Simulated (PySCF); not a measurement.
Several molecules and their computed UV-vis stick spectra, shuffled. Theory: TDDFT B3LYP/def2-SVPD, vertical, gas phase, core orbitals frozen in the response in PySCF. Geometries: GFN2-xTB; one conformer of each isolated species. Triplets are in the Tamm–Dancoff approximation.

A. `C[C@@H]1[C@@H](F)[C@H]1OC(F)F`
B. `FC(F)[C@@H]1CO[C@H](F)C1`
C. `CC#CC(=O)C[SiH2]O`
D. `C[C@@H]1COC(F)(F)[C@H]1F`
E. `COC1(C(F)(F)F)CC1`

Lowest singlet levels (six at most, fewer where fewer were computed) with oscillator strengths:

1. 8.03 eV (f 0.006); 8.43 eV (f 0.011); 8.46 eV (f 0.003); 8.65 eV (f 0.002); 8.70 eV (f 0.006); 8.93 eV (f 0.035); T1 7.88 eV
2. 3.98 eV (f 0.004); 4.58 eV (f 0.005); 5.46 eV (f 0.004); 5.50 eV (f 0.234); 6.16 eV (f 0.071); 6.89 eV (f 0.003); T1 3.51 eV
3. 7.66 eV (f 0.001); 8.41 eV (f 0.010); 8.50 eV (f 0.011); 8.53 eV (f 0.011); 8.76 eV (f 0.002); 8.95 eV (f 0.006); T1 7.55 eV
4. 7.35 eV (f 0.006); 7.81 eV (f 0.015); 7.88 eV (f 0.008); 8.05 eV (f 0.006); 8.13 eV (f 0.007); 8.36 eV (f 0.021); T1 7.26 eV
5. 7.21 eV (f 0.004); 7.56 eV (f 0.009); 7.73 eV (f 0.005); 7.99 eV (f 0.010); 8.06 eV (f 0.003); 8.40 eV (f 0.003); T1 6.92 eV

Question: Which spectrum belongs to which structure?

Answer: 1 = D, 2 = C, 3 = B, 4 = E, 5 = A.
- A: S1 at 7.21 eV, HOMO→LUMO (84%), HOMO→LUMO+1 (13%); Löwdin shares by element: HOMO carbon 38% or more, oxygen 20%, fluorine 15% or more (atoms not listed hold the other 27%); LUMO carbon 28% or more, hydrogen 15% or more, fluorine 10% or more (atoms not listed hold the other 48%); HOMO -8.05 and LUMO 0.26 eV.
- B: S1 at 7.66 eV, HOMO→LUMO (98%); Löwdin shares by element: HOMO oxygen 54%, carbon 13% or more, fluorine 7% or more, hydrogen 7% or more (atoms not listed hold the other 19%); LUMO hydrogen 25% or more, carbon 23% or more (atoms not listed hold the other 52%); HOMO -8.47 and LUMO 0.16 eV.
- C: S1 at 3.98 eV, HOMO→LUMO (97%); Löwdin shares by element: HOMO oxygen 61% or more, carbon 26% or more; LUMO carbon 55% or more, oxygen 24% or more (atoms not listed hold the other 21%); HOMO -7.60 and LUMO -2.05 eV.
- D: S1 at 8.03 eV, HOMO→LUMO (88%), HOMO→LUMO+1 (9%); Löwdin shares by element: HOMO oxygen 53%, carbon 13% or more, hydrogen 8% or more, fluorine 6% or more (atoms not listed hold the other 19%); LUMO carbon 32% or more, hydrogen 20% or more (atoms not listed hold the other 48%); HOMO -8.85 and LUMO 0.11 eV.
- E: S1 at 7.35 eV, HOMO→LUMO (98%); Löwdin shares by element: HOMO oxygen 48%, carbon 32% or more (atoms not listed hold the other 19%); LUMO carbon 32% or more, hydrogen 20% or more (atoms not listed hold the other 49%); HOMO -7.81 and LUMO 0.43 eV.
A and E have S1 within 0.14 eV of each other; their strongest listed levels stand at 7.99 eV (f 0.010) and 8.36 eV (f 0.021).

Without π bonds the low states are Rydberg-like; a valence basis with one diffuse set may place them up to an eV too high.

Timing: 5 timed runs behind this (TDDFT B3LYP/def2-SVPD; inputs of 16 atoms) took 63 s to 1.9 min of wall time each (median 1.7 min), on one thread of Arm Neoverse N1 or Arm Neoverse V1. The hosts were shared with other jobs, which can slow a run.
